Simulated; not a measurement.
Stepwise reaction of `C[O][In]([CH3])[O]C` with hydrogen sulfide, as a gas-phase model of exchange steps in deposition or etching. ΔE in kJ/mol.

Isolated molecules relaxed with PBE0-D4/def2-TZVP; ΔE leaves out vibrations. CBS: MP2 limit from def2 TZ/QZ plus the TZ coupled-cluster correction, frozen cores. This one scheme is used for every species. DFT in def2-TZVPP. B3LYP here is the variant with VWN-RPA as its local correlation; programs differ in this. Elements past krypton have def2 core potentials. For In outer-core shells are correlated without core-valence functions, which leaves a few kJ/mol of doubt a bond. Each species was taken in one conformer, which may not be the lowest.

```
step                                                     reaction  PBE-D4  B3LYP-D4  ωB97M-V  CCSD(T)/CBS
   1  `C[O][In]([CH3])[O]C` + H₂S → `C[O][In]([CH3])[SH]` + CH₃OH   -69.3     -65.5    -69.8        -66.0
```

Problem. Give the row of step 2, `C[O][In]([CH3])[SH]` + H₂S → `[CH3][In]([SH])[SH]` + CH₃OH. (Estimate.)

Solution. The program gave:
```json
{"step": "2", "reaction": "`C[O][In]([CH3])[SH]` + H₂S → `[CH3][In]([SH])[SH]` + CH₃OH", "PBE-D4": "-67.2", "B3LYP-D4": "-65.3", "ωB97M-V": "-67.6", "CCSD(T)/CBS": "-64.6"}
```

Problem. By hand: ΔE of the 2 steps together at CCSD(T)/CBS.

Solution. (-66.0) + (-64.6) = -130.6 kJ/mol, or -65.3 kJ/mol a step.

In ΔE the steps differ by no more than 1.4 kJ/mol. All are downhill at CCSD(T)/CBS. PBE-D4 differs from CCSD(T)/CBS by -3.3 to -2.6 kJ/mol a step. Isolated molecules leave out the surface, adducts and barriers. Largest T1 diagnostic: 0.015.

Wall-clock times of runs on species here (3 to 15 atoms): PBE-D4/def2-TZVPP single point (5 runs), 0.2 to 5.5 s each on 2 to 4 threads, plus one NVIDIA H100 GPU for 2 of the runs; PBE0-D4/def2-TZVP vibrational analysis (5 runs), 2.9 s to 5.5 min each on 2 to 4 threads, plus one NVIDIA H100 GPU for 2 of the runs. They ran on AMD EPYC 7R13 or Intel Xeon Platinum 8375C (where recorded). Some hosts and some GPUs were shared with other jobs. The program was a development build.
